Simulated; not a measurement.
Correlation energies of C3H8AlF, SMILES `[CH3][Al]([CH3])[CH2]F` by basis set

Cartesian coordinates in Å:
```
C 1.291 1.431 0.392
Al -0.004 0.017 0.039
C -1.459 -0.407 1.275
C 0.125 -1.048 -1.635
F 1.198 -0.635 -2.439
H 1.840 1.241 1.320
H 2.020 1.530 -0.416
H 0.795 2.399 0.521
H -2.039 -1.285 0.980
H -1.081 -0.582 2.288
H -2.157 0.435 1.353
H -0.787 -0.977 -2.243
H 0.259 -2.120 -1.434
```

Total charge 0; spin multiplicity 1. The geometry is a stationary point of PBE0-D4/def2-TZVP. It is one conformer, not always the lowest. Frozen core, restricted reference, the Gaussian-basis code of the program. CBS rows extrapolate triple and quadruple zeta; past MP2 they add the triple-zeta difference.

| basis | HF (Eh) | MP2 corr. | CCSD corr. | (T) | CCSD(T) total |
| --- | --- | --- | --- | --- | --- |
| def2-SVP | -459.36698 | ? | -0.73439 | ? | ? |
| def2-TZVPP | -459.71094 | -0.85807 | ? | -0.03180 | ? |
| def2-QZVPP | ? | -0.92219 | – | – | – |
| CBS(def2) | -459.73066 | -0.96969 | -1.01792 | as TZ | -460.78038 |

**Question.** Fill in the withheld values. (Best estimate.)

**Answer.** The program gave: def2-SVP MP2 corr.: -0.67684; def2-SVP (T): -0.01781; def2-SVP CCSD(T) total: -460.11918; def2-TZVPP CCSD corr.: -0.90630; def2-TZVPP CCSD(T) total: -460.64904; def2-QZVPP HF (Eh): -459.72827.

Wall times of runs on this molecule (13 atoms): PBE0-D4/def2-SVP single point, 0.95 s; PBE0-D4/def2-TZVPP single point, 2.6 s; PBE0-D4/def2-QZVPP single point, 7.5 s; MP2/def2-QZVPP single point, 21 s; PBE0-D4/def2-TZVP vibrational analysis, 2.6 min; CCSD(T)/def2-TZVPP single point, 3 min. They ran on 4 threads of Arm Neoverse V2. The hosts were shared with other jobs. The program was a development build.
